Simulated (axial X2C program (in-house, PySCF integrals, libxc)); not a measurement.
Worked dissociation energy of McC⁻: PBE0, 2c

Calculated with an in-house all-electron X2C program for linear molecules (integrals from PySCF). Two-component (2c) means X2C with spin–orbit coupling and atomic mean-field two-electron Coulomb and Gaunt terms. Basis: Mc dyall-acv3z [15s17p12d9f1g], C dyall-av3z [8s7p3d2f] (cores contracted in-house); Gaussian nuclei, density fitting, unrestricted open shells. Masses: Mc 290 u (mass number), C 12.000 u.

Molecular state: Ω = 0 (closed shell).

```
E(Mc) (2M_J = 3) : -50870.574997 hartree
E(C-) (2M_J = 3) : -37.873392 hartree
E(McC⁻) at Re    : -50908.490902 hartree
ωe               : 508.8 cm⁻¹
ωexe             : 3.04 cm⁻¹
```

Task: Work out De and D0.

Result: De = -50870.574997 + (-37.873392) − (-50908.490902) = 0.04251 hartree = 1.157 eV. The zero-point energy is ωe/2 − ωexe/4 = 254 cm⁻¹ = 0.031 eV, so D0 = 1.125 eV.

The state is a single determinant with fixed occupations, the lowest that a limited PBE0 search found. The closed shell is kept restricted, so the energy runs too high when the bond is stretched far. Dissociation energies refer to the lowest single-determinant-based atoms at the same level and basis. Without a current term, density functionals place determinants with orbital angular momentum somewhat too high. The highest occupied level of some functionals is positive through self-interaction error; at Hartree–Fock it is bound. Other states lie close and PBE0, whose exact exchange favours high spin, may order them wrongly; the determinant shown need not be the ground state. The nearest other 2c determinant of the search, Ω = 1, lies 0.42 eV up at the distance of the search.

Each atomic determinant is the lowest at this level and need not be a pure J level. Totals compare only within one Hamiltonian and basis.

The calculation behind this (2 atoms in its input) took 20 s of wall time on one thread of Arm Neoverse N1. The host was shared with other jobs.
